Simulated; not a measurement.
Results of a calculation; reference values are marked as such.
Sg III, configuration [Rn] 5f14 6d3 7s1. Level of theory: Dirac Kohn-Sham, LDA (Slater exchange, Perdew-Zunger correlation), spin-unpolarised, spherical densities, finite nucleus; open shells fill j = l - 1/2 first; Fermi nuclear charge, rms radius 5.97 fm (estimated from 0.836 A^(1/3) + 0.57 fm) (a radial shooting solver on a logarithmic mesh with Libxc functionals).

Unscreened Slater integrals over Kohn-Sham orbitals (cm^-1). Large and small components are both included. Empty in this configuration: 6d5/2.

integral          value
F0(6d3/2,6d3/2)   98967
F2(6d3/2,6d3/2)   52434
F0(6d3/2,7s1/2)   82401
G2(6d3/2,7s1/2)   29663
F0(6d3/2,5f7/2)  123680
F2(6d3/2,5f7/2)   37683
G3(6d3/2,5f7/2)   13625
G5(6d3/2,5f7/2)   10552
F0(6d3/2,5f5/2)  124100
F2(6d3/2,5f5/2)   36709
G1(6d3/2,5f5/2)   15379
G3(6d3/2,5f5/2)   12653
F0(6d3/2,6d5/2)   95911
F2(6d3/2,6d5/2)   50667
G2(6d3/2,6d5/2)   50470
G4(6d3/2,6d5/2)   33553
F0(7s1/2,7s1/2)   73971
F0(7s1/2,5f7/2)   93604
G3(7s1/2,5f7/2)  4690.2
F0(7s1/2,5f5/2)   93815
G3(7s1/2,5f5/2)  4488.7
F0(7s1/2,6d5/2)   80896
G2(7s1/2,6d5/2)   32337
F0(5f7/2,5f7/2)  226980
F2(5f7/2,5f7/2)  113940
F4(5f7/2,5f7/2)   75129
F6(5f7/2,5f7/2)   55481
F0(5f7/2,5f5/2)  230040
F2(5f7/2,5f5/2)  115480
F4(5f7/2,5f5/2)   76179
G2(5f7/2,5f5/2)  115210
G4(5f7/2,5f5/2)   76031
G6(5f7/2,5f5/2)   56170
F0(5f7/2,6d5/2)  117210
F2(5f7/2,6d5/2)   33448
F4(5f7/2,6d5/2)   16503
G1(5f7/2,6d5/2)   13514
G3(5f7/2,6d5/2)   11202
G5(5f7/2,6d5/2)  8750.9
F0(5f5/2,5f5/2)  233240
F2(5f5/2,5f5/2)  117200
F4(5f5/2,5f5/2)   77380
F0(5f5/2,6d5/2)  117560
F2(5f5/2,6d5/2)   32532
F4(5f5/2,6d5/2)   15803
G1(5f5/2,6d5/2)   12229
G3(5f5/2,6d5/2)   10373
G5(5f5/2,6d5/2)  8165.4
F0(6d5/2,6d5/2)   93170
F2(6d5/2,6d5/2)   49372
F4(6d5/2,6d5/2)   32795

Cost: the run behind this needed 0.29 s on one thread of Arm Neoverse N1. The host was shared with other jobs.
